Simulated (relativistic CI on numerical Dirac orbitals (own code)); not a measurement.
Energy levels of Th XL

Computed by Dirac-Coulomb-Breit CI, separate exchange-only KLI orbitals for each configuration, model QED, unscaled Slater integrals (own radial code, finite nucleus).

Configuration list (outside the closed core [Ar] 3d10): 4s2.4p6.4d10.4f5, 4s2.4p6.4d9.4f6, 4s2.4p6.4d10.4f4.5s, 4s2.4p5.4d10.4f6, 4s2.4p6.4d10.4f4.5p, 4s2.4p6.4d10.4f3.5s2, 4s2.4p6.4d10.4f3.5s.5p, 4s2.4p6.4d10.4f4.5d, 4s.4p6.4d10.4f6, 4s2.4p6.4d10.4f3.5p2, 4s2.4p6.4d10.4f3.5s.5d, 4p6.4d10.4f7, 4s2.4p6.4d10.4f4.6p. Levels of other configurations are missing.

The lowest level is 4s2.4p6.4d10.4f5 4G°_5/2, with 36 % of that term; Hund's rules for 4s2.4p6.4d10.4f5 give 6H° with J = 5/2, of which the calculation keeps J, while another term leads.

```
No.     Configuration  Term     J  E (cm⁻¹)   %  Lifetime (s)
  1  4s2.4p6.4d10.4f5   4G°   5/2       0.0  36              
  2  4s2.4p6.4d10.4f5   6H°   7/2   64736.4  54      7.76e-05
  3  4s2.4p6.4d10.4f5   6H°   5/2   77278.0  31      8.40e-05
  4  4s2.4p6.4d10.4f5   6F°   3/2   83223.1  41      1.46e-04
  5  4s2.4p6.4d10.4f5   6F°   1/2   93119.5  53      1.44e-02
  6  4s2.4p6.4d10.4f5   6H°   9/2   99645.3  50      4.59e-04
  7  4s2.4p6.4d10.4f5   2L°  15/2  106532.3  25              
  8  4s2.4p6.4d10.4f5   6H°  11/2  114520.2  29      7.96e-03
  9  4s2.4p6.4d10.4f5   6F°   7/2  119924.0  35      2.13e-04
 10  4s2.4p6.4d10.4f5   4I°  13/2  120643.7  24      2.39e-02
 11  4s2.4p6.4d10.4f5   6F°   9/2  140673.0  23      5.11e-04
 12  4s2.4p6.4d10.4f5   6F°   5/2  156747.5  38      6.54e-05
 13  4s2.4p6.4d10.4f5   4G°  11/2  161728.3  28      4.78e-04
 14  4s2.4p6.4d10.4f5   4I°   9/2  169179.2  34      3.46e-05
 15  4s2.4p6.4d10.4f5   6H°   5/2  170490.1  21      3.04e-05
 16  4s2.4p6.4d10.4f5   4M°  15/2  173606.2  33      8.68e-05
 17  4s2.4p6.4d10.4f5   4F°   3/2  176068.4  49      4.38e-05
 18  4s2.4p6.4d10.4f5   4K°  11/2  177830.5  36      6.92e-05
 19  4s2.4p6.4d10.4f5   6H°  13/2  180127.5  39      9.32e-05
 20  4s2.4p6.4d10.4f5   6P°   3/2  183931.0  32      2.40e-04
 21  4s2.4p6.4d10.4f5   2P°   1/2  187172.0  60      4.15e-05
 22  4s2.4p6.4d10.4f5   4M°  17/2  190716.7  56      9.43e-05
 23  4s2.4p6.4d10.4f5   4H°   7/2  193042.8  35      5.29e-05
 24  4s2.4p6.4d10.4f5   4G°   7/2  200037.5  38      4.81e-05
 25  4s2.4p6.4d10.4f5   4I°   9/2  210163.3  27      7.48e-05
 26  4s2.4p6.4d10.4f5   4L°  15/2  210887.5  52      1.42e-04
 27  4s2.4p6.4d10.4f5   4G°   9/2  212067.0  28      1.08e-04
 28  4s2.4p6.4d10.4f5   4M°  19/2  213038.5  39      4.78e-03
 29  4s2.4p6.4d10.4f5   2D°   5/2  217323.0  25      5.05e-05
 30  4s2.4p6.4d10.4f5   2N°  21/2  217323.2  46      1.16e+00
 31  4s2.4p6.4d10.4f5   4H°  11/2  218688.8  26      1.57e-04
 32  4s2.4p6.4d10.4f5   2M°  17/2  221114.6  47      2.34e-02
 33  4s2.4p6.4d10.4f5   4K°  13/2  222106.3  55      1.67e-04
 34  4s2.4p6.4d10.4f5   4P°   3/2  224773.8  32      9.54e-05
 35  4s2.4p6.4d10.4f5   4I°  13/2  226469.2  33      1.08e-04
 36  4s2.4p6.4d10.4f5   4F°   5/2  229684.5  42      8.38e-05
 37  4s2.4p6.4d10.4f5   4D°   7/2  230794.8  31      1.13e-04
 38  4s2.4p6.4d10.4f5   4F°   9/2  236419.9  26      6.31e-05
 39  4s2.4p6.4d10.4f5   2I°  11/2  238998.4  27      8.38e-05
 40  4s2.4p6.4d10.4f5   2K°  15/2  243873.3  33      9.43e-05
 41  4s2.4p6.4d10.4f5   4G°   5/2  247162.0  34      3.85e-05
 42  4s2.4p6.4d10.4f5   4G°   7/2  252378.9  33      5.34e-05
 43  4s2.4p6.4d10.4f5   2H°  11/2  254173.6  46      6.19e-05
 44  4s2.4p6.4d10.4f5   2D°   3/2  256986.5  23      9.65e-05
 45  4s2.4p6.4d10.4f5   4I°  11/2  259259.6  43      3.89e-05
```

Energies count from the lowest computed level; ° marks odd parity; lifetimes are radiative, by E1, M1, E2, M2 decay to levels of this space only; some are left blank where a channel outside the calculation adds to the decay or the decay crosses a small, uncertain gap.

The mean weight of the leading LS term, summed over parents, in these 45 levels is 37 %, and that of the leading jj configuration (from the same eigenvectors) 76 %, so jj coupling describes them better and the LS labels are nominal.

At this charge energies of transitions that change n are usually good to better than 1 %, and those within a shell (Δn = 0) to a few per cent. Terms inside the open d or f shell come out 10 to 20 % too wide with unscaled integrals.

LS names give the leading component of a level, which can be under half, so a name can repeat, a term be missing and a line seem to break the LS rules.

Timing: the calculation behind this took 8.2 s of wall time on one thread (processor not recorded).
